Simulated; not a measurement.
All-electron atom: Sn XLVII in [He] 2s2 (the NIST ground configuration).

All-electron calculation, scalar-relativistic Kohn-Sham, LDA (Slater exchange, Perdew-Wang correlation), spin-polarised, spherical densities, finite nucleus; Fermi nuclear charge, rms radius 4.6519 fm. Program: a radial shooting solver on a logarithmic mesh with Libxc functionals.

Energy parts (Ry):
| part | energy |
|---|---|
| total | -6310.39787 |
| kinetic | 6747.05314 |
| electron-nucleus | -13228.42185 |
| Hartree | 246.67363 |
| exchange-correlation | -75.70279 |

Orbitals (lengths in bohr, moments of r in powers of bohr; <r^-3> diverges for s and p1/2; r(90%) holds 90 % of the orbital's charge):
orbital  occ.  eigenvalue (Ry)  <1/r>  r(90%)      <r^4>  <r^-3>
1s          2        -2454.561  53.20  0.0519  3.325e-06       -
2s          2        -589.7810  12.94   0.181  0.0004469       -
2p          0        -567.0961  12.41   0.164  0.0002953    5467
3s          0        -253.6250  5.578   0.394    0.01032       -
3d          0        -241.8235  5.297   0.333   0.005061   271.4

The highest occupied level is 2s at -8024.4 eV. Summed over all electrons, <r^2> = 0.03506 bohr^2, which gives a Langevin (diamagnetic) susceptibility term of -0.0278 x 10^-6 cm^3/mol. The density falls to 0.001 e/bohr^3 at r = 0.41 bohr. The electron density at the nucleus is 1.95e+05 e/bohr^3 (large components only). For comparison, the ionisation energy in NIST's Atomic Spectra Database is 8103 eV (semi-empirical). In exact Kohn-Sham theory the highest level is minus the ionisation energy, but local and semilocal functionals leave it too shallow, through self-interaction and a potential that decays too fast; potentials with the right tail come closer.

The calculation behind this took 0.05 s of wall time on one thread (processor not recorded).
